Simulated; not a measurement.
Consider the ligand exchange at the Si–N bond: `OBN([SiH3])[SiH3]` + `N=C[O][AlH2]` → `[AlH2][O]/C=N\[SiH3]` + `OBN[SiH3]`.

Calculated with an electronic-structure code (gas phase, PBE0-D4/def2-TZVP geometries, no zero-point term in ΔE). CCSD(T)/CBS is the MP2 limit (def2-TZVPP, def2-QZVPP) plus CCSD(T) − MP2 in def2-TZVPP, frozen cores. Functionals use def2-TZVPP. B3LYP here is the variant with VWN-RPA as its local correlation; programs differ in this. Each species was taken in one conformer, which may not be the lowest.

Task: Is it downhill or uphill in electronic energy at CCSD(T)/CBS, and by how much? (Best estimate.)

Result: the program gave: Uphill: ΔE = +1.1 kcal/mol.

Task: What do these levels give: ωB97X-V, B2PLYP, PBE, r2SCAN, PBE0, B3LYP, HF/def2-TZVPP, SCS-MP2/def2-TZVPP, CCSD/def2-TZVPP, CCSD(T)/def2-TZVPP, MP2/def2-QZVPP, CCSD/CBS(def2)? (An estimate is asked.)

Result: The calculation gave: ωB97X-V 0.3, B2PLYP -0.7, PBE -0.9, r2SCAN -0.4, PBE0 -0.5, B3LYP -1.7, HF/def2-TZVPP -1.2, SCS-MP2/def2-TZVPP 0.6, CCSD/def2-TZVPP 1.0, CCSD(T)/def2-TZVPP 1.2, MP2/def2-QZVPP 0.7, CCSD/CBS(def2) 0.9 kcal/mol.

Largest T1 diagnostic among the species: 0.015.

In def2-TZVPP, CCSD(T) changes the Hartree–Fock value by +2.4 kcal/mol (the triples alone add +0.2 kcal/mol) and MP2 changes it by +2.0 kcal/mol. The D4 term adds +1.3 kcal/mol with B3LYP and +0.7 kcal/mol with PBE0; it sums over pairs of atoms, weighted by their polarisabilities, and B3LYP, whose exchange is more repulsive, gets the larger term.

Wall times of runs on species here (8 to 13 atoms): PBE0-D4/def2-TZVPP single point (4 runs), 1.9 to 5.5 s each; MP2/def2-QZVPP single point (4 runs), 16 to 38 s each; PBE0-D4/def2-TZVP relaxation (4 runs), 14 s to 1.9 min each; CCSD(T)/def2-TZVPP single point (4 runs), 34 s to 4.4 min each. They ran on 2 to 4 threads of various Arm Neoverse and Intel Xeon processors. The hosts were shared, so the times are rough. The program was a development build.
